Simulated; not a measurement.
Species: Fm V. Configuration: [Rn] 5f10. All-electron calculation, Dirac Kohn-Sham, PBE, spin-unpolarised, spherical densities, finite nucleus; open shells fill j = l - 1/2 first; Fermi nuclear charge, rms radius 5.89 fm (estimated from 0.836 A^(1/3) + 0.57 fm). Program: a radial shooting solver on a logarithmic mesh with Libxc functionals.

Normalised radial functions P(r) = r R(r) (large component), r in bohr:

```
   r/bohr * 6p3/2, o 5f7/2 (the largest magnitude, 1.02, reaches the edge; | marks zero, & curves that meet)
 0.002269                             &
 0.003075                             &
 0.004168                             o*
 0.005649                             o*
 0.007656                             o*
  0.01029                             o *
  0.01395                             o  *
  0.01891                             o   *
  0.02562                             o    *
  0.03472                             o   *
  0.04706                             |o*
  0.06327                           * | o
  0.08575                       *     |    o
   0.1162                       *     |        o
   0.1575                             *            o
   0.2135                             |       *      o
   0.2893                             |      *  o
   0.3921                        *  o |
   0.5271            o   *            |
   0.7144  o                     *    |
   0.9682  o                          |            *
    1.312         o                   |                        *
    1.778                  o          |                     *
     2.41                        o    |          *
     3.24                            o|  *
    4.392                             o*
    5.952                             &
```

6p3/2: eigenvalue -63.503 eV, 4 radial nodes at r = 0.0561, 0.157, 0.354, 0.785 bohr, <r> = 1.57 bohr, 90 % of the charge inside 2.24 bohr. 5f7/2: eigenvalue -49.969 eV, 1 radial node at r = 0.373 bohr, <r> = 1.04 bohr, 90 % of the charge inside 1.63 bohr.

Time and hardware: the calculation behind this took 0.28 s of wall time on one thread (processor not recorded).
